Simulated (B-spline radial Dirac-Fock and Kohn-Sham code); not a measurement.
# X-ray lines that fill the 3d3/2 vacancy in Th⁴⁺

System: the Th⁴⁺ ion, [Xe] 4f14 5d10 6s2 6p6, inside a Watson sphere of charge -4 and radius 2.2 Å (a model of the Madelung potential; inside it an electron's potential energy is raised by 26.2 eV).

The computed values come from a radial B-spline solver: independent-particle radiative and Coulomb Auger rates from relativistic LDA hole-state orbitals, with Dirac-Fock energies.

```tsv
line	multipole	energy (eV)	width (meV)	share (%)
M4-N2	E1	2315.6	6.10	3.97
M4-N3	E1	2519.5	0.558	0.364
M4-N6	E1	3148.4	145	94.5
M4-O2	E1	3257.8	1.38	0.896
M4-O3	E1	3304.1	0.127	0.0827
M4-P2	E1	3470.7	0.270	0.176
```

The listed lines hold 100.0 % of the radiative rate. The radiative width is 0.154 eV in the length form and 0.155 eV in the velocity form; the two differ because the transition energies are not eigenvalue differences of the potential that gave the orbitals.
